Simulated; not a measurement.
Isolated molecules relaxed with PBE0-D4/def2-TZVP; ΔE leaves out vibrations. CBS: MP2 limit from def2 TZ/QZ plus the TZ coupled-cluster correction, frozen cores. Functionals use def2-TZVPP. def2 core potentials past Kr. For In, Y outer-core shells are correlated without core-valence functions, which leaves a few kJ/mol of doubt a bond. One conformer a species, not always the lowest.

Reaction (redistribution): `C[O][Y]([NH2])[NH2]` + `[F][In]([F])[Cl]` → `[NH2][Y]([NH2])[F]` + `C[O][In]([F])[Cl]`

| level | ΔE (kcal/mol) | difference from CCSD(T)/CBS |
| --- | --- | --- |
| BLYP-D4 | -8.3 | -0.5 |
| B97M-V | -7.1 | 0.7 |
| r2SCANh-D4 | -7.7 | 0.1 |
| ωB97X-V | -7.5 | 0.3 |
| ωB97M-V | -7.2 | 0.6 |
| PBE-QIDH | -7.0 | 0.8 |
| CCSD/def2-SVP | -5.8 | 2.0 |
| CCSD(T)/def2-TZVPP | -6.8 | 1.0 |
| HF/CBS(def2) | -5.1 | 2.7 |
| CCSD/CBS(def2) | -7.6 | 0.2 |
| CCSD(T)/CBS | -7.8 | 0 |

Largest T1 diagnostic among the species: 0.016.

From PBE to PBE0 (25 % exact exchange), in def2-TZVPP and without D4, ΔE moves by +0.8 kcal/mol. In def2-TZVPP, CCSD(T) changes the Hartree–Fock value by −1.6 kcal/mol (the triples alone add −0.2 kcal/mol) and MP2 changes it by −1.8 kcal/mol.

CCSD(T)/CBS has its own doubt, a few kJ/mol and more with outer-core shells, so smaller differences from it don't rank the levels.

Wall-clock times of runs on species here (4 to 12 atoms): BLYP-D4/def2-TZVPP single point (4 runs), 1.3 to 7.5 s each; CCSD(T)/def2-SVP single point (4 runs), 2.1 to 41 s each; wB97M-V/def2-TZVPP single point (4 runs), 6.5 to 37 s each; CCSD(T)/def2-TZVPP single point (4 runs), 28 s to 13 min each. They ran on 2 to 4 threads of AMD EPYC or Arm Neoverse V1 (where recorded). Some hosts were shared, and the program was a development build.
